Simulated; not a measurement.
`S[SiH2][TeH]` + `CBC=[Se]` → `[Se]=C[TeH]` + `CB[SiH2]S`  (redistribution)

Program: an electronic-structure code. Geometries: PBE0-D4/def2-TZVP. ΔE: electronic, gas phase. CBS: MP2 limit from def2 TZ/QZ plus the TZ coupled-cluster correction, frozen cores. DFT in def2-TZVPP. B3LYP here is the variant with VWN-RPA as its local correlation; programs differ in this. HSE06 is defined as in plane-wave codes. Elements past krypton have def2 core potentials. For Se, Te outer-core shells are correlated without core-valence functions, which leaves a few kJ/mol of doubt a bond. Scalar relativity is left out up to krypton. Each species was taken in one conformer, which may not be the lowest.

`S[SiH2][TeH]`:

Z-matrix (Å, degrees):
```
Si
Te 1 2.496
S 1 2.132 2 109.4
H 1 1.482 2 112.9 3 115.0
H 1 1.484 2 107.9 3 -123.5
H 2 1.659 1 91.3 3 150.9
H 3 1.344 1 94.6 2 -57.3
```

`CBC=[Se]`:

```xyz
9

C     0.228    1.009    0.665
B     0.459   -0.342   -0.093
C    -0.564   -0.952   -1.051
Se   -1.470   -2.004    0.039
H     0.873    1.760    0.189
H     0.556    0.950    1.706
H    -0.798    1.377    0.631
H     1.500   -0.929    0.026
H    -0.784   -0.869   -2.112
```

`[Se]=C[TeH]`:

Cartesian coordinates in Å:
```
Se -0.015 1.445 -1.788
C 0.076 0.172 -0.582
Te -0.403 0.396 1.410
H 0.402 -0.832 -0.844
H -0.060 -1.182 1.804
```

`CB[SiH2]S`:

Z-matrix (Å, degrees):
```
C
B 1 1.547
H 1 1.092 2 114.7
H 1 1.106 2 102.9 3 -113.9
H 1 1.091 2 116.2 3 130.8
Si 2 2.016 1 124.3 3 -153.4
H 2 1.201 1 119.2 3 30.3
S 6 2.149 2 108.6 1 1.6
H 6 1.492 2 110.1 1 122.4
H 6 1.492 2 111.0 1 -119.7
H 8 1.343 6 95.9 2 179.7
```

```tsv
level	ΔE (kJ/mol)	difference from CCSD(T)/CBS
LDA (SPW92)	114.9	0.0
revPBE-D4	106.1	-8.8
BLYP-D4	102.5	-12.4
r2SCAN-D4	112.2	-2.7
B97M-V	103.4	-11.5
PBE0-D4	114.3	-0.6
B3LYP-D4	108.5	-6.4
r2SCANh-D4	114.6	-0.3
r2SCAN0-D4	118.2	3.3
HSE06-D4	114.2	-0.7
BHLYP-D4	115.6	0.7
CAM-B3LYP-D4	111.3	-3.6
ωB97X-V	111.6	-3.3
ωB97M-V	118.8	3.9
B2PLYP	110.7	-4.2
PBE	107.4	-7.5
revPBE	104.3	-10.6
BLYP	101.0	-13.9
r2SCAN	112.1	-2.8
B3LYP	107.2	-7.7
r2SCANh	114.5	-0.4
r2SCAN0	118.0	3.1
HSE06	113.6	-1.3
BHLYP	114.3	-0.6
CAM-B3LYP	110.6	-4.3
LC-ωPBE	114.5	-0.4
RPA@PBE/def2-TZVPP	103.0	-11.9
HF/def2-SVP	123.4	8.5
MP2/def2-SVP	120.5	5.6
CCSD/def2-SVP	118.2	3.3
CCSD(T)/def2-SVP	118.1	3.2
HF/def2-TZVPP	118.3	3.4
MP2/def2-TZVPP	115.5	0.6
CCSD/def2-TZVPP	112.3	-2.6
CCSD(T)/def2-TZVPP	111.7	-3.2
HF/def2-QZVPP	117.5	2.6
SCS-MP2/def2-QZVPP	112.0	-2.9
HF/CBS(def2)	117.3	2.4
MP2/CBS(def2)	118.7	3.8
CCSD/CBS(def2)	115.6	0.7
CCSD(T)/CBS	114.9	0
```

**Question.** What do rigid-rotor, harmonic-oscillator terms from PBE0-D4/def2-TZVP frequencies (298.15 K, 1 bar) make of the CCSD(T)/CBS value? (An estimate is asked.)

**Answer.** The calculation gave: ΔZPE = -2.6 kJ/mol, ΔH = +112.2 kJ/mol, ΔS = -1 J/(mol·K), ΔG = +112.7 kJ/mol.

Largest T1 diagnostic among the species: 0.018.

From PBE to PBE0 (25 % exact exchange), in def2-TZVPP and without D4, ΔE moves by +6.3 kJ/mol. At CCSD(T), def2-SVP lies +3.2 kJ/mol from the extrapolated value and def2-TZVPP −3.2 kJ/mol.

CCSD(T)/CBS has its own doubt, a few kJ/mol and more with outer-core shells, so smaller differences from it don't rank the levels.

Wall-clock times of runs on species here (5 to 11 atoms): revPBE-D4/def2-TZVPP single point (4 runs), 1.6 to 3 s each; PBE0-D4/def2-TZVPP single point (4 runs), 2.5 to 4.2 s each; CAM-B3LYP-D4/def2-TZVPP single point (4 runs), 2.7 to 4.8 s each; r2SCANh-D4/def2-TZVPP single point (4 runs), 4.2 to 7.5 s each; wB97M-V/def2-TZVPP single point (4 runs), 9.5 to 18 s each; PBE0-D4/def2-TZVP vibrational analysis (4 runs), 64 s to 3.2 min each. They ran on 2 threads of Arm Neoverse V1 or Arm Neoverse V2. The hosts were shared with other jobs. The program was a development build.
